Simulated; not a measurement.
The numbers below are computed, except where a source is named.
Cm34+, configuration [Kr] 4d10 4f14 5s2. Level of theory: Dirac Kohn-Sham, PBE, spin-unpolarised, spherical densities, finite nucleus; Fermi nuclear charge, rms radius 5.8153 fm (a radial shooting solver on a logarithmic mesh with Libxc functionals).

Unscreened Slater integrals over Kohn-Sham orbitals (hartree). Large and small components are both included.

F0(5s1/2,5s1/2): 1.5883
F0(5s1/2,4f7/2): 1.8980
G3(5s1/2,4f7/2): 0.22215
F0(5s1/2,4f5/2): 1.9038
G3(5s1/2,4f5/2): 0.21714
F0(5s1/2,4d5/2): 1.8823
G2(5s1/2,4d5/2): 0.23600
F0(4f7/2,4f7/2): 2.8565
F2(4f7/2,4f7/2): 1.4986
F4(4f7/2,4f7/2): 0.97403
F6(4f7/2,4f7/2): 0.71133
F0(4f7/2,4f5/2): 2.8774
F2(4f7/2,4f5/2): 1.5067
F4(4f7/2,4f5/2): 0.97864
G2(4f7/2,4f5/2): 1.4903
G4(4f7/2,4f5/2): 0.96850
G6(4f7/2,4f5/2): 0.70724
F0(4f7/2,4d5/2): 2.7555
F2(4f7/2,4d5/2): 1.3725
F4(4f7/2,4d5/2): 0.89033
G1(4f7/2,4d5/2): 1.4555
G3(4f7/2,4d5/2): 0.98543
G5(4f7/2,4d5/2): 0.71822
F0(4f5/2,4f5/2): 2.8990
F2(4f5/2,4f5/2): 1.5156
F4(4f5/2,4f5/2): 0.98389
F0(4f5/2,4d5/2): 2.7737
F2(4f5/2,4d5/2): 1.3735
F4(4f5/2,4d5/2): 0.88840
G1(4f5/2,4d5/2): 1.4397
G3(4f5/2,4d5/2): 0.97544
G5(4f5/2,4d5/2): 0.71108
F0(4d5/2,4d5/2): 2.7053
F2(4d5/2,4d5/2): 1.3787
F4(4d5/2,4d5/2): 0.93336

Timing: the calculation behind this needed 0.11 s of wall time on one thread (processor not recorded).
